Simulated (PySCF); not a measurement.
Species: ZrCp2Cl2, C₁₀H₁₀Cl₂Zr (singlet state).
Bonds: Zr1–C2, Zr1–C3, Zr1–C4, Zr1–C5, Zr1–C6, Zr1–C12, Zr1–C13, Zr1–C14, Zr1–C15, Zr1–C16, Zr1–Cl22, Zr1–Cl23, C2–C3, C2–C6, C3–C4, C4–C5, C5–C6, C12–C13, C12–C16, C13–C14, C14–C15, C15–C16. Hydrogens: H7 on C2; H8 on C3; H9 on C4; H10 on C5; H11 on C6; H17 on C12; H18 on C13; H19 on C14; H20 on C15; H21 on C16.

Method used: PBE0-D3(BJ)/def2-SVP geometry optimisation, gas phase, def2 core potentials past Kr in PySCF 2.14.0.

**Question.** How far are the bound atoms from Zr1?

**Answer.** 12 atoms: Cl22 2.412 Å, Cl23 2.419 Å, C16 2.497 Å, C6 2.498 Å, C12 2.498 Å, C3 2.509 Å, C2 2.511 Å, C13 2.522 Å, C14 2.525 Å, C15 2.531 Å, C4 2.534 Å, C5 2.535 Å. The nearest atom not counted as bound is H11, at 3.16 Å (others tie with it).

**Question.** List the angles at Zr1, the widest 15.

**Answer.** 
| angle | degrees | distance of the outer atoms (Å) |
| --- | --- | --- |
| C4–Zr1–C14 | 168.3 | 5.03 |
| C5–Zr1–C15 | 161.6 | 5.00 |
| C5–Zr1–C14 | 159.3 | 4.98 |
| C4–Zr1–C13 | 157.8 | 4.96 |
| C3–Zr1–C14 | 142.1 | 4.76 |
| C4–Zr1–C15 | 138.3 | 4.73 |
| C3–Zr1–C13 | 136.8 | 4.68 |
| C6–Zr1–C14 | 135.7 | 4.65 |
| C16–Zr1–Cl23 | 134.2 | 4.53 |
| C6–Zr1–Cl22 | 133.9 | 4.52 |
| C12–Zr1–Cl22 | 132.8 | 4.50 |
| C6–Zr1–C15 | 132.6 | 4.61 |
| C3–Zr1–Cl23 | 131.5 | 4.49 |
| C4–Zr1–C12 | 131.1 | 4.58 |
| C5–Zr1–C16 | 130.4 | 4.57 |

**Question.** Describe the arrangement about Zr1 in numbers.

**Answer.** Angles from 32.2° to 168.3°. Some of the bound atoms are bonded to each other. The Zr–C distances aren't all alike: 2.497 to 2.535 Å.

**Question.** What are the other bond lengths?

**Answer.** C2–C3 and 4 like bonds 1.411 Å; C2–C6 and 4 like bonds 1.420 Å. (A selection.)

**Question.** Give some angles away from the centre.

**Answer.** Zr1–C2–C3 73.6°, C3–C2–C6 108.0°, Zr1–C3–C4 74.6°, Zr1–C5–C6 72.2°.

**Question.** What are the rotational constants (commonest isotopes, rigid rotor)?

**Answer.** A = 692.6, B = 569.5, C = 549.1 MHz: an asymmetric top.

Point group: near Cs, missed by 0.40 Å at most; the miss may be what the optimiser left on a soft mode. Charge 0, singlet. Not checked by PBE0-D3(BJ)/def2-SVP frequencies.

Time and hardware: the PBE0-D3(BJ)/def2-SVP geometry optimisation behind this (23 atoms in its input) took 13 min (wall time) on 2 threads of Intel Xeon Platinum 8259CL, with a peak memory of 1.8 GiB. The host was shared, so the time is rough.
